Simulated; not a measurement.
Reactions of C2H2Te, SMILES `C#C[TeH]`.

Program: an electronic-structure code. Geometries: PBE0-D4/def2-TZVP. ΔE: electronic, gas phase. CCSD(T)/CBS adds triple-zeta CCSD(T) − MP2 to the extrapolated MP2 energy (def2 sets, frozen cores). This one scheme is used for every species. def2 core potentials past Kr. For Ge, Se, Te outer-core shells are correlated without core-valence functions, which leaves a few kJ/mol of doubt a bond. Scalar relativity is left out up to krypton. Each species was taken in one conformer, which may not be the lowest.

(1) Order these by ΔE at CCSD(T)/CBS, lowest first. (Estimate.)
A. `C#C[TeH]` + `CCCF` → `CCC[TeH]` + `C#CF`
B. `C#C[TeH]` + `CC(O)F` → `C#COC(C)F` + H₂Te
C. `C#C[TeH]` + `[OH][GeH3]` → `[OH][GeH2][TeH]` + `C#C`
D. `C#C[TeH]` + H₂ → H₂Te + `C#C`
E. `C#C[TeH]` + `ClBCl` → `C#CB(Cl)Cl` + H₂Te
F. `C#C[TeH]` + `[SiH3][SeH]` → `[SeH][SiH2][TeH]` + `C#C`

Largest T1 diagnostic: 0.013, for `C#CF`.

Answers

(1) C (-1.02 eV), F (-0.92 eV), E (-0.67 eV), D (-0.44 eV), A (+0.76 eV), B (+0.89 eV).

Wall-clock times of runs on species here: PBE0-D4/def2-TZVP vibrational analysis (13 runs), 0.15 s to 3.9 min each. They ran on 2 to 4 threads of various AMD EPYC, Arm Neoverse and Intel Xeon processors (where recorded). Some shared hosts; development build.
